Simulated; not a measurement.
Br4+, 31 electrons, occupied as [Ar] 3d10 4s2 4p1.

All-electron calculation, Dirac Kohn-Sham, exchange-only LDA, spin-unpolarised, spherical densities, finite nucleus; open shells are shared between the two j in proportion to 2j + 1; Fermi nuclear charge, rms radius 4.1629 fm. Program: a radial shooting solver on a logarithmic mesh with Libxc functionals.

Energy parts (hartree):
part                   energy
total             -2596.03711
kinetic            2663.47641
electron-nucleus  -6218.02176
Hartree            1042.75422
exchange            -84.24597

Orbitals (lengths in bohr, moments of r in powers of bohr; <r^-3> diverges for s and p1/2):
| orbital | occ. | eigenvalue (hartree) | <r^-3> |
|---|---|---|---|
| 1s1/2 | 2 | -490.3728 | - |
| 2s1/2 | 2 | -65.48856 | - |
| 2p1/2 | 2 | -59.22327 | - |
| 2p3/2 | 4 | -57.48066 | 1297 |
| 3s1/2 | 2 | -10.62219 | - |
| 3p1/2 | 2 | -8.44172 | - |
| 3p3/2 | 4 | -8.18956 | 189.3 |
| 3d3/2 | 4 | -4.38864 | 24.05 |
| 3d5/2 | 6 | -4.34835 | 23.26 |
| 4s1/2 | 2 | -2.43040 | - |
| 4p1/2 | 0.333333 | -1.90179 | - |
| 4p3/2 | 0.666667 | -1.87139 | 23.03 |

The highest occupied level is 4p3/2 at -50.923 eV. The electron density at the nucleus is 4.417e+04 e/bohr^3. The density falls to 0.001 e/bohr^3 at r = 3.05 bohr. For comparison, the ionisation energy in NIST's Atomic Spectra Database is 59.60 eV (measured). In exact Kohn-Sham theory the highest level is minus the ionisation energy, but local and semilocal functionals leave it too shallow, through self-interaction and a potential that decays too fast; potentials with the right tail come closer. Summed over all electrons, <r^2> = 15.87 bohr^2, which gives a Langevin (diamagnetic) susceptibility term of -12.6 x 10^-6 cm^3/mol.

Beside tabulated values, note that spin-unpolarised runs miss the spin-polarisation part of the exchange energy of open shells.

Time and hardware: the calculation behind this took 0.1 s of wall time on one thread (processor not recorded).
